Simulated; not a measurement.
All-electron atom: Fe2+ in [Ar] 3d6. All-electron calculation, scalar-relativistic Kohn-Sham, AM05, spin-polarised, spherical densities, point nucleus; open shells are filled with parallel spins first. Program: a radial shooting solver on a logarithmic mesh with Libxc functionals.

Normalised radial functions P(r) = r R(r), r in bohr:

r	2p down	3s up	3p down
0.004557	0.0114	0.1272	0.0042
0.005839	0.0182	0.1568	0.0067
0.007423	0.0284	0.1900	0.0105
0.009513	0.0448	0.2286	0.0166
0.01209	0.0694	0.2689	0.0257
0.0155	0.1082	0.3107	0.0400
0.0197	0.1646	0.3465	0.0607
0.02525	0.2503	0.3710	0.0923
0.03235	0.3738	0.3714	0.1375
0.04113	0.5389	0.3358	0.1974
0.0527	0.7640	0.2475	0.2780
0.067	1.0337	0.1026	0.3721
0.08585	1.3498	-0.1056	0.4763
0.1091	1.6545	-0.3388	0.5637
0.1399	1.9034	-0.5553	0.6050
0.1792	2.0048	-0.6600	0.5505
0.2278	1.9011	-0.5689	0.3669
0.292	1.5776	-0.2322	0.0308
0.3712	1.1258	0.2767	-0.3923
0.4756	0.6515	0.8263	-0.8220
0.6046	0.3033	1.1757	-1.0988
0.7748	0.1019	1.2120	-1.1459
0.9929	0.0235	0.9564	-0.9611
1.262	0.0037	0.5959	-0.6638
1.617	0.0003	0.2787	-0.3639
2.056	0.0000	0.0985	-0.1598
2.635	0.0000	0.0229	-0.0505
3.35	0.0000	0.0035	-0.0115
4.293	0.0000	0.0003	-0.0015

2p down: eigenvalue -714.41 eV, 0 radial nodes, <r> = 0.235 bohr, 90 % of the charge inside 0.386 bohr. 3s up: eigenvalue -113.53 eV, 2 radial nodes at r = 0.0763, 0.328 bohr, <r> = 0.812 bohr, 90 % of the charge inside 1.22 bohr. 3p down: eigenvalue -75.595 eV, 1 radial node at r = 0.298 bohr, <r> = 0.862 bohr, 90 % of the charge inside 1.33 bohr.

The run behind this took 0.2 s (wall time) on one thread (processor not recorded).
